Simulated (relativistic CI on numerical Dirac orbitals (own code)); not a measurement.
# Sensitivity of the levels of Pa²⁹⁺ to α and to the nuclear radius

Method of calculation: Dirac-Coulomb-Breit CI, orbitals from a KLI potential per configuration, derivatives by finite differences, unscaled Slater integrals, QED left out (own radial code, finite nucleus).

CI space (outside the closed core [Kr] 4d10): 4f14 5s2, 4f14 5s 5p, 4f14 5s 5d, 4f14 5s 5f, 4f13 5s2 5p, 4f14 5p2, 4f13 5p3, 4f14 5d2, 4f13 5p 5d2. Double excitations out of closed p, d and f shells are left out; levels of such configurations are missing from the list, as are those of other unlisted configurations, and high levels can miss mixing partners.

With x = (α/α₀)² − 1 an excitation energy changes as ω = ω₀ + qx; K = 2q/ω₀ is the relative enhancement. Terms are leading LS components, so labels can repeat. The field-shift factor is F = δν/δ⟨r²⟩ for the transition from the lowest level.

Lowest level 4f14 5s2 1S_0.

```csv
Level,ω₀ (cm⁻¹),q (cm⁻¹),K,F (GHz/fm²)
4f14 5s 5p 3P°_0,474260,111900,0.472,-2750
4f14 5s 5p 3P°_1,514852,125900,0.489,-2760
4f14 5s 5p 3P°_2,1015447,864600,1.7,-3100
4f14 5p2 3P_0,1081955,249800,0.462,-5550
4f14 5s 5p 1P°_1,1108286,848400,1.53,-3060
4f13 5s2 5p 3D_3,1536729,-1.116e+06,-1.45,531
4f13 5s2 5p 3G_4,1540899,-1.116e+06,-1.45,531
4f14 5p2 3P_1,1585072,985900,1.24,-5890
4f14 5p2 1D_2,1592747,975400,1.22,-5760
4f13 5s2 5p 3G_3,1620846,-1.04e+06,-1.28,541
4f13 5s2 5p 3F_2,1631060,-1.025e+06,-1.26,516
4f14 5s 5d 3D_1,1880196,900200,0.958,-3070
4f14 5s 5d 3D_2,1897256,914200,0.964,-3130
```

At this charge energies of transitions that change n are usually good to better than 1 %, and those within a shell (Δn = 0) to a few per cent.
